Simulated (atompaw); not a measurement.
**calcium: variants of one PAW (atompaw) potential**

Base potential:

```json
{
  "Element": "calcium",
  "Generator": "atompaw 4.2.0.5",
  "Type": "PAW",
  "Functional": "LDA (PW92)",
  "Relativity": "scalar-relativistic",
  "Frozen core": "[Ne]",
  "Valence charge": "10",
  "Reference configuration": "3s2 3p6 3d0 4s2 4p0",
  "Partial waves": "3s (bound): rc 1.30 bohr; 4s (bound): rc 1.65 bohr; 3p (bound): rc 1.85 bohr; 4p (bound, empty): rc 1.95 bohr; 3d (bound, empty): rc 1.95 bohr; 3d channel at 0.5 Ry: rc 1.95 bohr",
  "Local potential": "troulliermartins scheme with l = 3 at 0.5 Ry, radius 1.70 bohr",
  "Core correction": "smooth core density matched at 1.80 bohr",
  "Augmentation charge": "sinc compensation charge, radius 1.65 bohr; PAW radius 1.95 bohr; waves and projectors: custom polynom2 7 10 vanderbiltortho"
}
```

Cutoffs, loose and tight: the cutoffs (Ry, on a coarse ladder) from which the occupation-weighted sum of valence levels, in a spherical-Bessel basis at the reference potential, stays within 10 and 1 mRy of its value at 400 Ry. They see the waves, projectors and local potential, not the compensation charge or the core. A dash means not determined.

| change | outcome | cutoff, loose | cutoff, tight | bound ghosts |
| --- | --- | --- | --- | --- |
| base | generated | 21 Ry | 30 Ry | none |
| wave 3s (bound): rc 1.30 bohr becomes 3s (bound): rc 1.02 bohr | failed: atompaw: The overlap operator has at least one negative eigenvalue! | – | – | – |
| wave 3s (bound): rc 1.30 bohr becomes 3s (bound): rc 1.12 bohr | failed: atompaw: The overlap operator has at least one negative eigenvalue! | – | – | – |
| wave 3s (bound): rc 1.30 bohr becomes 3s (bound): rc 1.24 bohr | generated | 21 Ry | 30 Ry | none |
| wave 3s (bound): rc 1.30 bohr becomes 3s (bound): rc 1.32 bohr | generated | 21 Ry | 30 Ry | none |
| wave 3s (bound): rc 1.30 bohr becomes 3s (bound): rc 1.42 bohr | generated | 21 Ry | 25 Ry | none |
| wave 3s (bound): rc 1.30 bohr becomes 3s (bound): rc 1.48 bohr | generated | 21 Ry | 25 Ry | none |
| wave 3s (bound): rc 1.30 bohr becomes 3s (bound): rc 1.60 bohr | generated | 21 Ry | 25 Ry | none |
| wave 3s (bound): rc 1.30 bohr becomes 3s (bound): rc 1.68 bohr | generated | 21 Ry | 25 Ry | none |
| wave 3s (bound): rc 1.30 bohr becomes 3s (bound): rc 1.80 bohr | generated | 21 Ry | 25 Ry | none |
| wave 3s (bound): rc 1.30 bohr becomes 3s (bound): rc 1.92 bohr | generated | 21 Ry | 25 Ry | none |

Timing: 11 timed runs behind this (2 unconverged or failed) lasted 13 to 21 s of wall time each (median 14 s), on one thread (processor not recorded).
